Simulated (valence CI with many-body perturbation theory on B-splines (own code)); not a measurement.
# Hyperfine factors and g values of Bh100+

Calculated by relativistic CI+MBPT: five valence electrons over a frozen Dirac-Fock core [He], radial functions for each j: 11 s, 11 p, 10 d, 8 f, 5 g, 2 h, with the one-electron correlation potential Σ1 (screened to all orders), the two-electron term Σ2, the three-electron term Σ3, Breit, model QED; selected single and double excitations, second order for the rest, scaled by the run's own slope (own B-spline code, finite nucleus).

The last digits are not significant, and no measured levels were compared; by estimate large intervals hold to a few tenths of a per cent, small ones and those within an open d or f shell to about a per cent. Among the levels kept, up to 5600 cm⁻¹ of a level comes from second order outside the variational space, and about a tenth of that is noise between levels of different J, which matters for small intervals.

A/g_I is the dipole constant over the nuclear g factor μ/I (μ in nuclear magnetons, uniformly magnetised nucleus), B/Q the quadrupole constant per barn. Both hold the static response of the core; the bare values leave it out. Large factors of s and p1/2 electrons are usually good to 5 to 10 %; those of open d and f shells near neutrality can be off by tens of per cent, and small factors of p3/2, d and f electrons come from cancelling terms and can be off by a factor of two or in sign, in half-filled shells by more. B is blank for J = 1/2, where it vanishes, and for nearly pure S terms. Energies count from the lowest level.

Levels are named by their leading jj configuration (3d3/2^4 stands for four electrons in 3d with j = 3/2), which in mixed levels can hold well under half, so a name can repeat and another be missing. Letters in brackets count levels of one name in rising energy.

| Level | E (eV) | g | A/g_I (MHz) | A/g_I bare | B/Q (MHz/b) | B/Q bare |
| --- | --- | --- | --- | --- | --- | --- |
| (2s^2 2p1/2^2 2p3/2) J=3/2 | 0 | 1.259 | 2840000 | 2890000 | 6100000 | 6110000 |
| (2s^2 2p1/2 2p3/2^2) J=3/2 | 8627 | 1.398 | -1.09e+07 | -1.09e+07 | 137000 | 137000 |
| (2s^2 2p1/2 2p3/2^2) J=5/2 | 8642 | 1.113 | 1.67e+07 | 1.67e+07 | -7530 | -7550 |
| (2s^2 2p1/2 2p3/2^2) J=1/2 | 8747 | 0.541 | 7.19e+07 | 7.18e+07 |  |  |
| (2s 2p1/2^2 2p3/2^2) J=5/2 | 9247 | 1.385 | 3.89e+07 | 3.86e+07 | 325000 | 325000 |
| (2s 2p1/2^2 2p3/2^2) J=1/2 | 9435 | 1.893 | 1.83e+08 | 1.82e+08 |  |  |
| (2s 2p1/2^2 2p3/2^2) J=3/2 | 9438 | 1.131 | -3.33e+07 | -3.29e+07 | -276000 | -276000 |
| (2s^2 2p3/2^3) J=3/2 | 17427 | 1.252 | 2880000 | 2930000 | -6280000 | -6280000 |
| (2s^2 2p1/2^2 3s) J=1/2 | 17663 | 1.955 | 5.28e+07 | 5.25e+07 |  |  |
| (2s^2 2p1/2^2 3p1/2) J=1/2 | 17852 | 0.614 | 2.21e+07 | 2.20e+07 |  |  |
| (2s 2p1/2 2p3/2^3) J=3/2 [a] | 17946 | 1.560 | 3.81e+07 | 3.77e+07 | -4770000 | -4770000 |
| (2s 2p1/2 2p3/2^3) J=5/2 | 17985 | 1.235 | 5.30e+07 | 5.27e+07 | -6510000 | -6520000 |
| (2s 2p1/2 2p3/2^3) J=3/2 [b] | 18123 | 0.939 | 924000 | 1180000 | -2380000 | -2390000 |
| (2s 2p1/2 2p3/2^3) J=1/2 | 18125 | 1.294 | -8.08e+07 | -8.00e+07 |  |  |
| (2p1/2^2 2p3/2^3) J=3/2 | 18810 | 1.256 | 2720000 | 2850000 | -6150000 | -6160000 |
| (2s^2 2p1/2^2 3p3/2) J=3/2 | 20410 | 1.300 | 895000 | 919000 | 2020000 | 2020000 |
| (2s^2 2p1/2^2 3d3/2) J=3/2 | 20547 | 0.765 | 505000 | 505000 | 375000 | 376000 |
| (2s^2 2p1/2^2 3d5/2) J=5/2 | 21089 | 1.169 | 164000 | 164000 | 351000 | 353000 |
| (2s^2 2p1/2 2p3/2 3s) J=3/2 [a] | 26340 | 1.617 | 5050000 | 5000000 | 4050000 | 4060000 |
| (2s^2 2p1/2 2p3/2 3s) J=5/2 | 26352 | 1.253 | 2.68e+07 | 2.67e+07 | 6090000 | 6090000 |
| (2s^2 2p1/2 2p3/2 3s) J=1/2 | 26356 | 1.261 | -3.69e+07 | -3.66e+07 |  |  |
| (2s^2 2p1/2 2p3/2 3s) J=3/2 [b] | 26367 | 0.893 | 1.67e+07 | 1.67e+07 | 3390000 | 3390000 |
| (2s^2 2p1/2^2 4s) J=1/2 | 26512 | 1.975 | 2.12e+07 | 2.10e+07 |  |  |
| (2s^2 2p1/2 2p3/2 3p1/2) J=1/2 | 26520 | 1.703 | -2.67e+07 | -2.65e+07 |  |  |
| (2s^2 2p1/2 2p3/2 3p1/2) J=3/2 [a] | 26523 | 1.077 | 1.31e+07 | 1.31e+07 | 1200000 | 1200000 |
| (2s^2 2p1/2 2p3/2 3p1/2) J=5/2 | 26529 | 0.987 | 2.06e+07 | 2.06e+07 | 6060000 | 6070000 |
| (2s^2 2p1/2^2 4p1/2) J=1/2 | 26584 | 0.638 | 9020000 | 9010000 |  |  |
| (2s^2 2p1/2 2p3/2 3p1/2) J=3/2 [b] | 26633 | 1.255 | 4550000 | 4600000 | 6160000 | 6170000 |
| (2s 2p3/2^4) J=1/2 | 26839 | 1.863 | 1.85e+08 | 1.83e+08 |  |  |
| (2s 2p1/2^2 2p3/2 3s) J=5/2 | 26897 | 1.526 | 4.91e+07 | 4.87e+07 | 6150000 | 6160000 |
| (2s 2p1/2^2 2p3/2 3s) J=3/2 [a] | 26952 | 1.356 | 5.48e+07 | 5.44e+07 | 3120000 | 3120000 |
| (2s 2p1/2^2 2p3/2 3s) J=1/2 | 27066 | 0.806 | -7.43e+07 | -7.34e+07 |  |  |
| (2s 2p1/2^2 2p3/2 3s) J=3/2 [b] | 27089 | 1.336 | -1.85e+07 | -1.82e+07 | 4470000 | 4480000 |
| (2s 2p1/2^2 2p3/2 3p1/2) J=5/2 | 27096 | 1.260 | 4.29e+07 | 4.26e+07 | 6100000 | 6110000 |
| (2s 2p1/2^2 2p3/2 3p1/2) J=3/2 [a] | 27102 | 1.582 | 5.41e+07 | 5.36e+07 | 4210000 | 4220000 |
| (2s 2p1/2^2 2p3/2 3p1/2) J=1/2 | 27251 | 1.249 | -6.40e+07 | -6.32e+07 |  |  |
| (2s 2p1/2^2 2p3/2 3p1/2) J=3/2 [b] | 27251 | 0.932 | -2.17e+07 | -2.14e+07 | 3330000 | 3340000 |
| (2p1/2 2p3/2^4) J=1/2 | 27516 | 0.541 | 7.24e+07 | 7.22e+07 |  |  |
| (2s^2 2p1/2^2 4p3/2) J=3/2 | 27640 | 1.315 | 424000 | 434000 | 888000 | 889000 |
| (2s^2 2p1/2^2 4d3/2) J=3/2 | 27693 | 0.780 | 213000 | 213000 | 177000 | 178000 |

Cost: the calculation behind this took 92 s (wall time) on one thread of Intel Xeon Platinum 8559C (Emerald Rapids). The host was shared with other jobs.
